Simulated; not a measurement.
Reactions of `C[CH2][Ge][OH]`.

Program: an electronic-structure code. Geometries: PBE0-D4/def2-TZVP. ΔE: electronic, gas phase. CCSD(T)/CBS adds triple-zeta CCSD(T) − MP2 to the extrapolated MP2 energy (def2 sets, frozen cores). This one scheme is used for every species, atoms too. Functionals use def2-TZVPP. B3LYP here is the variant with VWN-RPA as its local correlation; programs differ in this. Open shells (•) are unrestricted, without spin–orbit coupling. Spin–orbit coupling would lower the free atoms: a little for C, O; clearly for Ge. For Ge outer-core shells are correlated without core-valence functions, so the limit isn't a true one: a few kJ/mol of doubt a bond, and 10 to 20 or more in all where bonds break to atoms. Scalar relativity is left out up to krypton. One conformer a species, not always the lowest.

```tsv
reaction	CCSD(T)/CBS(def2) (kcal/mol)
`C[CH2][Ge][OH]` → 2 C• + Ge• + 6 H• + O•	?
`C[CH2][Ge][OH]` + CH₃OH → `C[O][Ge][OH]` + `CC`	-29.1
`C[CH2][Ge][OH]` → `[OH][GeH]` + `C=C`	?
`C[CH2][Ge][OH]` + `CNC` → `C[N](C)[Ge][OH]` + `CC`	-23.4
`C[CH2][Ge][OH]` + `O[SiH3]` → `[OH][Ge][O][SiH3]` + `CC`	?
`C[CH2][Ge][OH]` + H₂ → `C[CH2][GeH]` + H₂O	18.2
`C[CH2][Ge][OH]` + NH₃ → `[NH2][Ge][OH]` + `CC`	-20.7
`C[CH2][Ge][OH]` + HCl → `C[CH2][Ge][Cl]` + H₂O	-10.5
`C[CH2][Ge][OH]` + `CC` → `C[CH2][Ge][CH2]C` + H₂O	25.9
`C[CH2][Ge][OH]` + NH₃ → `C[CH2][Ge][NH2]` + H₂O	2.3
```

Fill in the missing values. (Estimate.)

The program gave: `C[CH2][Ge][OH]` → 2 C• + Ge• + 6 H• + O•: +880.9 kcal/mol; `C[CH2][Ge][OH]` → `[OH][GeH]` + `C=C`: +33.7 kcal/mol; `C[CH2][Ge][OH]` + `O[SiH3]` → `[OH][Ge][O][SiH3]` + `CC`: -32.3 kcal/mol.

Largest T1 diagnostic: 0.016, for `[OH][GeH]`.

Wall times of runs on species here (2 to 15 atoms): PBE0-D4/def2-TZVPP single point (19 runs), 0.05 to 20 s each on 2 to 4 threads, plus one NVIDIA H100 GPU for one of the runs; PBE0-D4/def2-TZVP vibrational analysis (18 runs), 0.15 s to 3.3 min each on 2 to 4 threads, plus one NVIDIA H100 GPU for one of the runs. They ran on various AMD EPYC, Arm Neoverse and Intel Xeon processors (where recorded). Some hosts and some GPUs were shared, so the times are rough. The program was a development build.
